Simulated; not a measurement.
Reactions of `CB(C)S`.

Program: an electronic-structure code. Geometries: PBE0-D4/def2-TZVP. ΔE: electronic, gas phase. CCSD(T)/CBS adds triple-zeta CCSD(T) − MP2 to the extrapolated MP2 energy (def2 sets, frozen cores). This one scheme is used for every species. DFT in def2-TZVPP. B3LYP here is the variant with VWN-RPA as its local correlation; programs differ in this. For Br, Se outer-core shells are correlated without core-valence functions, which leaves a few kJ/mol of doubt a bond. Scalar relativity is left out up to krypton. One conformer a species, not always the lowest.

```tsv
reaction	r2SCAN-D4 (kJ/mol)	B3LYP-D4 (kJ/mol)	ωB97X-V (kJ/mol)
`CB(C)S` + `NBBr` → `CNBBr` + `CBS`	79	73	73
`CB(C)S` + `[ZnH2]` → `C[B](C)[ZnH]` + H₂S	131	126	127
`CB(C)S` + `[OH][Al]([OH])[O][SiH3]` → `C[O][Al]([OH])[O][SiH3]` + `CBS`	107	99	100
`CB(C)S` + fluoromethane → `CB(S)CF` + CH₄	-6	-4	-4
`CB(C)S` + CH₃NH₂ → `CNB(C)C` + H₂S	-42	-48	-46
`CB(C)S` + `CSS` → `CSSC` + `CBS`	43	41	42
`CB(C)S` + `C=C=N` → `C=C=NB(C)C` + H₂S	-27	-33	-22
`CB(C)S` + `C[Si](O)(O)Br` → `CO[Si](C)(O)Br` + `CBS`	102	93	94
`CB(C)S` + H₂Se → `CB(C)[SeH]` + H₂S	8	8	9
`CB(C)S` + `F[SiH3]` → `CB(C)[SiH2]F` + H₂S	113	111	110
```

(1) Give the CCSD(T)/CBS values in the same order. (Best estimate.)

Largest T1 diagnostic: 0.016, for `[ZnH2]`.

Answers

(1) The calculation gave: 76, 123, 109, -1, -46, 43, -24, 100, 3, 114 kJ/mol.

Wall times of runs on species here: PBE0-D4/def2-TZVP vibrational analysis (20 runs), 1.7 s to 9.3 min each. They ran on 2 to 4 threads of various AMD EPYC, Arm Neoverse and Intel Xeon processors (where recorded), plus one NVIDIA H100 GPU for 2 of the runs. Some shared hosts and GPUs; development build.
